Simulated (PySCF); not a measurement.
# A small calculation by hand: dipole moment from atomic charges

C₄H₃NO, SMILES C1COC=1C#N. Atoms are numbered in the order given.

```xyz
9

N      0.0319    -2.6631     0.0000
C     -0.0180    -1.5035     0.0000
C     -0.0997    -0.0821     0.0000
C     -1.0578     0.8690     0.0000
C      0.0745     1.8659     0.0000
O      1.0141     0.7363     0.0000
H     -2.1427     0.9010     0.0000
H      0.2063     2.4771     0.9066
H      0.2063     2.4771    -0.9066
```

The structure is a stationary point at B3LYP-D3(BJ)/def2-SVP. The structure was generated by enumeration, and PubChem lists no compound with its InChIKey, so it may never have been made.

Charges (e) from PySCF with M06-2X/def2-TZVP:

```csv
atom,IAO,Mulliken
N1,-0.191,0.026
C2,0.129,-0.189
C3,0.178,0.304
C4,-0.219,-0.256
C5,-0.030,-0.054
O6,-0.381,-0.297
H7,0.180,0.168
H8,0.168,0.150
H9,0.168,0.150
```

The dipole moment of the full density is 4.66 D.

Question: What dipole moment does each set of point charges give, and which comes closer to that of the density?

Answer: 
μ = Σ q r, and 1 e Å = 4.8032 D.
IAO: Σ q r = (-0.499, 0.768, 0.000) e Å, |μ| = 4.40 D.
Mulliken: Σ q r = (-0.359, 0.543, 0.000) e Å, |μ| = 3.12 D.
IAO comes closer in size. Point charges leave out the atoms' own dipoles (lone pairs, polarised bonds); fits to the potential absorb them, partitions of the density don't.
